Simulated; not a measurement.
Spin polarisation of the 4d3 shell in the molybdenum ion Mo3+. Start: [Kr] 4d(up 1.5, down 1.5); electrons of 4d are moved from spin down to spin up, other shells keep equal spins. Method: scalar-relativistic Kohn-Sham, BLYP, spin-polarised, spherical densities, point nucleus; computed with a radial shooting solver on a logarithmic mesh with Libxc functionals. Estimate the energy gained and the exchange splitting at a moment of 3 Bohr magnetons.

Answer. At moment 3 the spin-polarisation energy is -1.703 eV and the 4d exchange splitting 2.203 eV, that is 0.734 eV per Bohr magneton; E = -I m^2/4 would give I = 0.757 eV.

Timing: of two timed runs behind this, the shorter needed 0.2 s of wall time and the longer 0.21 s, on one thread (processor not recorded).
